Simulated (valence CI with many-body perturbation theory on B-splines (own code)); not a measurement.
## Energy levels of Sg C

Calculated by valence CI with perturbative core correlation (CI+MBPT): five valence electrons over a frozen Dirac-Fock core [He], radial functions for each j: 9 s, 9 p, 8 d, 6 f, 3 g, 1 h, with the one-electron correlation potential Σ1 (screened to all orders), the two-electron term Σ2, the three-electron term Σ3, Breit, model QED; selected single and double excitations, second order for the rest (own B-spline code, finite nucleus).

The last digits are not significant, and no measured levels were compared; by estimate large intervals hold to a few tenths of a per cent, small ones and those within an open d or f shell to about a per cent. Among the levels kept, up to 1500 cm⁻¹ of a level comes from second order outside the variational space, and about a tenth of that is noise between levels of different J, which matters for small intervals.

Levels 1 to 45 of 79, with energies above the lowest level, (2s^2 2p1/2^2 2p3/2) J=3/2. "Leading %" is the weight of the configuration and term that name the level; weights of strongly mixed levels are sums over their largest components and can fall short. In the jj column 3d3/2^4 stands for four electrons in 3d with j = 3/2. Lifetimes count E1, E2, E3, M1 and M2 decay at the calculated energies, and are blank where another channel may lead or the interval is too uncertain; long ones can be off by a factor of two.

| No. | Configuration | Term | J | E (eV) | Leading % | Lifetime | Second component | g | Leading jj |
| --- | --- | --- | --- | --- | --- | --- | --- | --- | --- |
| 1 | 2s2 2p3 | 2P° | 3/2 | 0 | 50 |  | 28 % 2s2 2p3 2D° | 1.261 | 2s^2 2p1/2^2 2p3/2 (100 %) |
| 2 | 2s2 2p3 | 4S° | 3/2 | 8198 | 56 | 225 fs | 44 % 2s2 2p3 2D° | 1.400 | 2s^2 2p1/2 2p3/2^2 (100 %) |
| 3 | 2s2 2p3 | 2D° | 5/2 | 8213 | 100 | 1.15 ps |  | 1.114 | 2s^2 2p1/2 2p3/2^2 (100 %) |
| 4 | 2s2 2p3 | 2P° | 1/2 | 8316 | 100 | 423 fs |  | 0.544 | 2s^2 2p1/2 2p3/2^2 (100 %) |
| 5 | 2s 2p4 | 4P | 5/2 | 8813 | 68 | 6.68 fs | 32 % 2s 2p4 2D | 1.387 | 2s 2p1/2^2 2p3/2^2 (100 %) |
| 6 | 2s 2p4 | 2S | 1/2 | 8998 | 66 | 2.04 fs | 23 % 2s 2p4 4P | 1.896 | 2s 2p1/2^2 2p3/2^2 (100 %) |
| 7 | 2s 2p4 | 2P | 3/2 | 9000 | 55 | 1.05 fs | 34 % 2s 2p4 2D | 1.132 | 2s 2p1/2^2 2p3/2^2 (100 %) |
| 8 | 2s2 2p3 | 2P° | 3/2 | 16562 | 50 | 80.0 fs | 28 % 2s2 2p3 2D° | 1.253 | 2s^2 2p3/2^3 (99 %) |
| 9 | 2s 2p4 | 4P | 3/2 | 17079 | 87 | 2.10 fs | 8 % 2s 2p4 2D | 1.561 | 2s 2p1/2 2p3/2^3 (100 %) |
| 10 | 2s 2p4 | 2D | 5/2 | 17119 | 68 | 2.13 fs | 32 % 2s 2p4 4P | 1.237 | 2s 2p1/2 2p3/2^3 (100 %) |
| 11 | 2s 2p4 | 2D | 3/2 | 17254 | 58 | 890 as | 41 % 2s 2p4 2P | 0.942 | 2s 2p1/2 2p3/2^3 (100 %) |
| 12 | 2s 2p4 | 2P | 1/2 | 17256 | 66 | 881 as | 34 % 2s 2p4 4P | 1.295 | 2s 2p1/2 2p3/2^3 (100 %) |
| 13 | 2s2 2p2 3s | 4P | 1/2 | 17389 | 45 | 625 as | 33 % 2s2 2p2 3s 2S | 1.956 | 2s^2 2p1/2^2 3s (100 %) |
| 14 | 2s2 2p2 3p | 2P° | 1/2 | 17577 | 48 | 41.0 fs | 37 % 2s2 2p2 3p 4D° | 0.615 | 2s^2 2p1/2^2 3p1/2 (100 %) |
| 15 | 2p5 | 2P° | 3/2 | 17936 | 99 | 711 as |  | 1.257 | 2p1/2^2 2p3/2^3 (99 %) |
| 16 | 2s2 2p2 3p | 2P° | 3/2 | 20009 | 36 | 11.2 fs | 19 % 2s2 2p2 3p 4D° | 1.301 | 2s^2 2p1/2^2 3p3/2 (100 %) |
| 17 | 2s2 2p2 3d | 2D | 3/2 | 20144 | 44 | 850 as | 31 % 2s2 2p2 3d 4F | 0.765 | 2s^2 2p1/2^2 3d3/2 (100 %) |
| 18 | 2s2 2p2 3d | 2D | 5/2 | 20665 | 38 | 152 as | 18 % 2s2 2p2 3d 4D | 1.170 | 2s^2 2p1/2^2 3d5/2 (100 %) |
| 19 | 2s 2p4 | 4P | 1/2 | 25534 | 43 | 1.03 fs | 34 % 2s 2p4 2S | 1.865 | 2s 2p3/2^4 (100 %) |
| 20 | 2s2 2p2 3s | 4P | 3/2 | 25635 | 88 | 1.07 fs | 9 % 2s2 2p2 3s 2P | 1.618 | 2s^2 2p1/2 2p3/2 3s (100 %) |
| 21 | 2s2 2p2 3s | 2D | 5/2 | 25648 | 66 | 950 as | 34 % 2s2 2p2 3s 4P | 1.255 | 2s^2 2p1/2 2p3/2 3s (100 %) |
| 22 | 2s2 2p2 3s | 2P | 1/2 | 25651 | 67 | 474 as | 33 % 2s2 2p2 3s 4P | 1.261 | 2s^2 2p1/2 2p3/2 3s (100 %) |
| 23 | 2s2 2p2 3s | 2D | 3/2 | 25662 | 64 | 494 as | 35 % 2s2 2p2 3s 2P | 0.895 | 2s^2 2p1/2 2p3/2 3s (100 %) |
| 24 | 2s2 2p2 3p | 4P° | 1/2 | 25814 | 50 | 54.1 fs | 28 % 2s2 2p2 3p 4D° | 1.704 | 2s^2 2p1/2 2p3/2 3p1/2 (100 %) |
| 25 | 2s2 2p2 3p | 4D° | 3/2 | 25818 | 52 | 50.0 fs | 24 % 2s2 2p2 3p 2D° | 1.079 | 2s^2 2p1/2 2p3/2 3p1/2 (100 %) |
| 26 | 2s2 2p2 3p | 2F° | 5/2 | 25824 | 51 | 45.8 fs | 30 % 2s2 2p2 3p 2D° | 0.989 | 2s^2 2p1/2 2p3/2 3p1/2 (100 %) |
| 27 | 2s2 2p2 3p | 2P° | 3/2 | 25925 | 43 | 25.8 fs | 22 % 2s2 2p2 3p 2D° | 1.256 | 2s^2 2p1/2 2p3/2 3p1/2 (99 %) |
| 28 | 2s2 2p2 4s | 4P | 1/2 | 26014 | 45 | 861 as | 33 % 2s2 2p2 4s 2S | 1.977 | 2s^2 2p1/2^2 4s (100 %) |
| 29 | 2s2 2p2 4p | 2P° | 1/2 | 26086 | 48 | 1.45 fs | 37 % 2s2 2p2 4p 4D° | 0.639 | 2s^2 2p1/2^2 4p1/2 (100 %) |
| 30 | 2s 2p3 3s | 4P° | 5/2 | 26188 | 50 | 1.23 fs | 23 % 2s 2p3 3s 6S° | 1.528 | 2s 2p1/2^2 2p3/2 3s (100 %) |
| 31 | 2p5 | 2P° | 1/2 | 26208 | 100 | 528 as |  | 0.544 | 2p1/2 2p3/2^4 (100 %) |
| 32 | 2s 2p3 3s | 2P° | 3/2 | 26242 | 35 | 524 as | 22 % 2s 2p3 3s 4S° | 1.358 | 2s 2p1/2^2 2p3/2 3s (99 %) |
| 33 | 2s 2p3 3s | 2P° | 1/2 | 26355 | 44 | 405 as | 29 % 2s 2p3 3s 4D° | 0.807 | 2s 2p1/2^2 2p3/2 3s (100 %) |
| 34 | 2s 2p3 3s | 2P° | 3/2 | 26376 | 41 | 721 as | 20 % 2s 2p3 3s 4S° | 1.338 | 2s 2p1/2^2 2p3/2 3s (100 %) |
| 35 | 2s 2p3 3p | 2D | 5/2 | 26386 | 27 | 358 as | 19 % 2s 2p3 3p 4D | 1.262 | 2s 2p1/2^2 2p3/2 3p1/2 (100 %) |
| 36 | 2s 2p3 3p | 4P | 3/2 | 26391 | 30 | 898 as | 18 % 2s 2p3 3p 6P | 1.584 | 2s 2p1/2^2 2p3/2 3p1/2 (100 %) |
| 37 | 2s 2p3 3p | 2P | 1/2 | 26539 | 37 | 298 as | 19 % 2s 2p3 3p 4P | 1.250 | 2s 2p1/2^2 2p3/2 3p1/2 (100 %) |
| 38 | 2s 2p3 3p | 2D | 3/2 | 26539 | 37 | 419 as | 20 % 2s 2p3 3p 4F | 0.933 | 2s 2p1/2^2 2p3/2 3p1/2 (100 %) |
| 39 | 2s2 2p2 4p | 2P° | 3/2 | 27091 | 37 | 5.21 fs | 19 % 2s2 2p2 4p 4D° | 1.316 | 2s^2 2p1/2^2 4p3/2 (100 %) |
| 40 | 2s2 2p2 4d | 2D | 3/2 | 27143 | 44 | 1.13 fs | 31 % 2s2 2p2 4d 4F | 0.780 | 2s^2 2p1/2^2 4d3/2 (100 %) |
| 41 | 2s2 2p2 4d | 2D | 5/2 | 27365 | 38 | 360 as | 17 % 2s2 2p2 4d 4D | 1.183 | 2s^2 2p1/2^2 4d5/2 (100 %) |
| 42 | 2s2 2p2 4f | 2F° | 5/2 | 27386 | 43 | 677 as | 29 % 2s2 2p2 4f 4G° | 0.839 | 2s^2 2p1/2^2 4f5/2 (100 %) |
| 43 | 2s2 2p2 4f | 2F° | 7/2 | 27486 | 38 | 701 as | 17 % 2s2 2p2 4f 2G° | 1.126 | 2s^2 2p1/2^2 4f7/2 (100 %) |
| 44 | 2s2 2p2 3p | 4D° | 5/2 | 28237 | 50 | 10.8 fs | 36 % 2s2 2p2 3p 4P° | 1.383 | 2s^2 2p1/2 2p3/2 3p3/2 (100 %) |
| 45 | 2s2 2p2 3p | 2P° | 1/2 | 28242 | 38 | 10.6 fs | 29 % 2s2 2p2 3p 4P° | 1.535 | 2s^2 2p1/2 2p3/2 3p3/2 (100 %) |

The ionisation energy to 2s2 2p2 3P_0 of the next ion comes out as 36063 eV (NIST: 36100 ± 500 eV (theoretical)). All 79 levels together are meant to be complete up to 29375 eV.

Time and hardware: the calculation behind this took 2.8 min on one thread of Intel Xeon Platinum 8581C (Emerald Rapids). The host was shared with other jobs.
